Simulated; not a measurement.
A geometry optimisation was started from the structure below. Ga3O2, start arrangement: planar ring, atoms in the order O-Ga-O-Ga-Ga.

```xyz
5

O      1.7702     0.0000     0.0000
Ga     0.5470     1.6835     0.0000
O     -1.4321     1.0405     0.0000
Ga    -1.4321    -1.0405     0.0000
Ga     0.5470    -1.6835     0.0000
```
Charge 0, spin multiplicity 2.

Calculation: PBE-D3(BJ)/def2-TZVP, unrestricted.

After 18 energy evaluations the energy has fallen by 363.3 kJ/mol and the atoms rearrange to a network that is a bent chain Ga–O–Ga–O–Ga. Against the start: No longer counted as bonds: Ga4–Ga5 (2.08 → 6.02 Å). The end point (C2v): very flat minimum (lowest mode 16 cm⁻¹; its symmetry is not resolved).

Final geometry:
```xyz
5

O      1.5700    -0.2435     0.0000
Ga     0.3637     1.1193     0.0000
O     -1.4133     0.7257     0.0000
Ga    -3.1216     0.1290     0.0000
Ga     2.6012    -1.7304     0.0000
```

At the end point <S²> = 0.75. The multiplicity was held at 2; other spin states were not compared, and one may lie lower. Bonds are judged by distance (1.2 times the sum of covalent radii, 1.32 for bridging hydrogen, 1.5 where pieces are held stiffly; atoms across a flat four-ring of two O, N, S or halogen bridges, and doubly bridged s-block atoms, are not joined).
